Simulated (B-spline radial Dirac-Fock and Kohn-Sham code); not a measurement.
Total and shell-resolved photoionisation of Sg⁺

System: the Sg⁺ ion, [Rn] 5f14 6d3 7s2 (predicted ground configuration).

Input of the calculation (task.json; shells as n, l, electrons):

```json
{"items": [{
  "Z": 106,
  "q": 1,
  "cfg": [[1, 0, 2], [2, 0, 2], [2, 1, 6], [3, 0, 2], [3, 1, 6], [3, 2, 10], [4, 0, 2], [4, 1, 6], [4, 2, 10], [4, 3, 14], [5, 0, 2], [5, 1, 6], [5, 2, 10], [5, 3, 14], [6, 0, 2], [6, 1, 6], [6, 2, 3], [7, 0, 2]],
  "A": 269,
  "rrms": 5.9666,
  "do": ["binding", "quiet", "photo", "scan"],
  "hv": [21.22, 54.9, 80, 258.0, 600, 986.0, 1000, 2000, 2240.0, 2560.0, 2770.0, 4630.0, 8047.8, 9310.0, 12000, 17479.3]
}]}
```

Command: `python xray_run.py task.json out`

Calculated with an atomic code on a B-spline grid, using independent-particle photoionisation in a Dirac-Hartree-Slater potential with a Latter tail, all multipoles, thresholds from Dirac-Fock ΔSCF.

Computed thresholds (eV): K 164752.3, L1 32835.0, L2 31802.6, L3 23933.5, M1 8744.5, M2 8268.1, M3 6376.1, M4 5651.9, M5 5310.3, N1 2461.5, N2 2235.9, N3 1705.1, N4 1355.6, N5 1265.0, N6 804.0, N7 778.7, O1 618.3, O2 520.4, O3 378.3, O4 234.3, O5 213.3, O6 46.88, O7 43.27, P1 111.0, P2 76.81, P3 50.53, P4 16.09, P5 14.87, Q1 15.84.

```csv
photon energy (eV),total (b),K (%),L (%),M (%),N (%),O (%),P (%),Q (%)
21.22,2.318e+07,–,–,–,–,–,92.7,7.3
54.9,7.504e+06,–,–,–,–,30.6,68.0,1.4
80,1.514e+07,–,–,–,–,74.3,25.4,0.3
258,1.414e+06,–,–,–,–,84.7,14.9,0.4
600,1.068e+06,–,–,–,–,94.6,5.3,0.1
986,4.041e+06,–,–,–,82.9,16.3,0.7,0.0
1000,3.942e+06,–,–,–,82.8,16.4,0.7,0.0
2000,1.304e+06,–,–,–,83.3,15.9,0.8,0.0
2240,1.032e+06,–,–,–,82.9,16.2,0.9,0.0
2560,785000,–,–,–,82.8,16.3,0.9,0.0
2770,659600,–,–,–,82.6,16.5,1.0,0.0
4630,201700,–,–,–,81.0,17.7,1.3,0.0
8047.8,181500,–,–,70.6,23.4,5.5,0.5,0.0
9310,138500,–,–,73.2,21.2,5.1,0.5,0.0
12000,73580,–,–,73.1,21.1,5.2,0.6,0.0
17479.3,28550,–,–,73.0,21.0,5.4,0.7,0.0
```
